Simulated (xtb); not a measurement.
xtb input:

```bash
xtb mol.xyz --gfn 1 --opt tight --chrg 0 --uhf 1
```
mol.xyz:
```
2

Se    -0.00000000    -0.00000000    -0.71565625
Cl     0.00000000     0.00000000     1.43131250
```

Q: Predict the final energy.

A: -7.54569 Eh (GFN1-xTB).
